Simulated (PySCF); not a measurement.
- GFN2-xTB geometry
- shieldings: GIAO PBE0/pcSseg-1
- program: PySCF 2.14
- non-relativistic, averaged over atoms made equivalent by symmetry, fast rotation or ring inversion, no solvent model, one conformer

Chemical shifts δ = σref − σ; TMS for $^{1}$H (31.72 ppm) and $^{13}$C (186.93 ppm), all at this level. Acid and N–H amide carbonyl carbons lie up to 10 ppm further downfield in solution (hydrogen bonding). Shifts are as computed. Against solution values, carbons near 30 ppm lie about +3 ppm off and those near 130 ppm about +5 ppm. Of 1211 compounds with measured shifts, 218 miss one by over three times the rms of a fit or turn the order of signals round; such compounds aren't used in these exercises. OH and NH positions are gas-phase values without hydrogen bonding to other molecules.

Question: Order these molecules by the shift of their most deshielded carbon-bound hydrogen, lowest δ first.
A. C=C[C@H](C)C1=C[SiH2]C1
B. Oc1ccc(F)cc1
C. O=CN[C@@H]1C[SiH2]1

Answer: A (5.80 ppm, hydrogen on an alkene CH), B (7.24 ppm, hydrogen on an aromatic CH), C (8.03 ppm, hydrogen on an amide carbonyl carbon).

Question: Order these molecules by the shift of their most deshielded carbon, lowest δ first.
A. Oc1ccc(F)cc1
B. [SiH3]NC1C=C1
C. C=C[C@H](C)C1=C[SiH2]C1

Answer: B (133.6 ppm, alkene CH), A (166.1 ppm, aromatic carbon bearing fluorine), C (177.8 ppm, fully substituted alkene carbon).

Question: How many $^{13}$C and $^{1}$H signals does each give (equivalence by symmetry and fast rotation, but not about amide C–N or C=N bonds)? `O=CN[C@@H]1C[SiH2]1`, `Oc1ccc(F)cc1`, `C=C[C@H](C)C1=C[SiH2]C1`, `[SiH3]NC1C=C1`

Answer: O=CN[C@@H]1C[SiH2]1: 3 C, 7 H; Oc1ccc(F)cc1: 4 C, 3 H; C=C[C@H](C)C1=C[SiH2]C1: 7 C, 10 H; [SiH3]NC1C=C1: 2 C, 4 H.

Time and hardware: 4 timed runs behind this (PBE0/pcSseg-1 NMR shielding; inputs of 12 to 20 atoms) took 14 to 69 s of wall time each, on one thread of Arm Neoverse N1 or Arm Neoverse V2 (where recorded). Some hosts were shared with other jobs.
